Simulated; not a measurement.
Results of a calculation; reference values are marked as such.
Exchange energies: the exact (Fock) value of the Kohn-Sham orbitals and density-functional approximations, as 100 (|E| - |E exact|)/|E exact|, negative where the magnitude is too small. Species: Cu+ [Ar] 3d10; Am [Rn] 5f7 7s2; Ac3+ [Rn]. Code: a radial shooting solver on a logarithmic mesh with Libxc functionals. Model: non-relativistic Kohn-Sham, r2SCAN, spin-polarised, spherical densities, point nucleus; meta-GGA in the generalised Kohn-Sham scheme. Every spin shell is full or empty, so the densities are truly spherical. Functionals are evaluated on that one density, not self-consistently.

| functional | Cu+ | Am | Ac3+ |
|---|---|---|---|
| exact (hartree) | -65.5349 | -454.834 | -407.967 |
| LDA | -5.74 | -3.52 | -3.69 |
| B88 | +0.43 | +0.05 | +0.01 |
| revPBE | +0.17 | -0.26 | -0.31 |
| PW86 | +0.54 | -0.45 | -0.48 |
| OPTX | +1.02 | +2.09 | +1.95 |
| MS2 | -0.03 | -0.67 | -0.71 |
| Tao-Mo | -0.23 | -0.83 | -0.88 |
| TASK | -2.47 | -1.72 | -1.78 |

Cost: 3 timed runs behind this took 0.14 to 0.78 s of wall time each, on one thread (processor not recorded).
